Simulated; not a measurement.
Ionisation ladder of thulium, from Tm I to Tm XXII. Each ion is in the ground configuration listed by NIST, and IE = E(next ion) - E(this ion). All-electron calculation, non-relativistic Kohn-Sham, LDA (Slater exchange, Perdew-Wang correlation), spin-unpolarised, spherical densities, point nucleus; relativity is left out, which matters for an element this heavy. Program: a radial shooting solver on a logarithmic mesh with Libxc functionals.

| species | configuration | E (hartree) | IE, Delta-SCF (eV) | -e(HOMO) (eV) | HOMO | <r> HOMO (bohr) | IE, NIST (eV) | kind | error (eV) |
|---|---|---|---|---|---|---|---|---|---|
| Tm I | [Xe] 4f13 6s2 | -12936.7574 | 6.151 | 3.701 | 6s | 4.22 | 6.184 | exp. | -0.034 |
| Tm II | [Xe] 4f13 6s1 | -12936.5313 | 11.331 | 8.706 | 6s | 3.81 | 12.07 | semi-emp. | -0.734 |
| Tm III | [Xe] 4f13 | -12936.1149 | 31.101 | 21.654 | 4f | 0.760 | 23.66 | semi-emp. | +7.441 |
| Tm IV | [Xe] 4f12 | -12934.9720 | 51.768 | 41.014 | 4f | 0.719 | 42.41 | semi-emp. | +9.358 |
| Tm V | [Xe] 4f11 | -12933.0696 | 78.554 | 62.907 | 4f | 0.687 | - |  | - |
| Tm VI | [Kr] 4d10 4f11 5s2 5p5 | -12930.1828 | 94.233 | 80.136 | 4f | 0.680 | 98 | theory | -3.767 |
| Tm VII | [Kr] 4d10 4f11 5s2 5p4 | -12926.7198 | 110.43 | 98.111 | 4f | 0.674 | 116 | theory | -5.6 |
| Tm VIII | [Kr] 4d10 4f11 5s2 5p3 | -12922.6617 | 127.08 | 116.78 | 4f | 0.667 | 133 | theory | -5.9 |
| Tm IX | [Kr] 4d10 4f11 5s2 5p2 | -12917.9915 | 144.16 | 135.55 | 5p | 1.29 | 160 | theory | -15.8 |
| Tm X | [Kr] 4d10 4f11 5s2 5p1 | -12912.6939 | 161.59 | 152.82 | 5p | 1.26 | 180 | theory | -18.4 |
| Tm XI | [Kr] 4d10 4f11 5s2 | -12906.7554 | 191.30 | 176.58 | 4f | 0.647 | 205 | theory | -13.7 |
| Tm XII | [Kr] 4d10 4f10 5s2 | -12899.7254 | 221.81 | 206.29 | 4f | 0.627 | 239 | theory | -17.2 |
| Tm XIII | [Kr] 4d10 4f9 5s2 | -12891.5740 | 249.33 | 237.59 | 4f | 0.609 | 274 | theory | -24.7 |
| Tm XIV | [Kr] 4d10 4f9 5s1 | -12882.4114 | 269.23 | 259.28 | 5s | 1.10 | 295 | theory | -25.8 |
| Tm XV | [Kr] 4d10 4f9 | -12872.5176 | 302.05 | 285.02 | 4f | 0.598 | 317 | theory | -15.0 |
| Tm XVI | [Kr] 4d10 4f8 | -12861.4176 | 337.04 | 319.31 | 4f | 0.583 | 352 | theory | -15.0 |
| Tm XVII | [Kr] 4d10 4f7 | -12849.0316 | 373.40 | 355.00 | 4f | 0.569 | 387 | theory | -13.6 |
| Tm XVIII | [Kr] 4d10 4f6 | -12835.3093 | 411.09 | 392.03 | 4f | 0.556 | 424 | theory | -12.9 |
| Tm XIX | [Kr] 4d10 4f5 | -12820.2021 | 450.05 | 430.36 | 4f | 0.544 | 460 | theory | -9.9 |
| Tm XX | [Kr] 4d10 4f4 | -12803.6629 | 490.26 | 469.95 | 4f | 0.533 | 496 | theory | -5.7 |
| Tm XXI | [Kr] 4d10 4f3 | -12785.6460 | 531.69 | 510.78 | 4f | 0.522 | 530 | theory | +1.7 |
| Tm XXII | [Kr] 4d10 4f2 | -12766.1068 | 574.30 | 552.80 | 4f | 0.512 | 570 | theory | +4.3 |

Reference values: NIST Atomic Spectra Database (exp. = measured, semi-emp. = semi-empirical, theory = theoretical value adopted there). Errors are taken from the NIST values before rounding. The ionisation energy per charge of the ion left behind rises most, in proportion, at Tm III ([Xe] 4f13), from 5.666 to 10.367 eV. Against the entries that are not theoretical the mean signed error is +11.7 % and the largest +31.4 %. Relativity is left out here, which matters for elements this heavy. Spin polarisation and multiplet splitting are left out, so open shells lie too high by an amount that depends on their filling.

Beside tabulated values, note that spin-unpolarised runs miss the spin-polarisation part of the exchange energy of open shells. No tabulated value is given for the 4+ ions of Nd, Pm and Eu to Yb, where it belongs to another shell than the one emptied here.

Time and hardware: 23 timed runs behind this needed 0.09 to 4.9 s of wall time each (median 0.11 s), on one thread (processor not recorded).
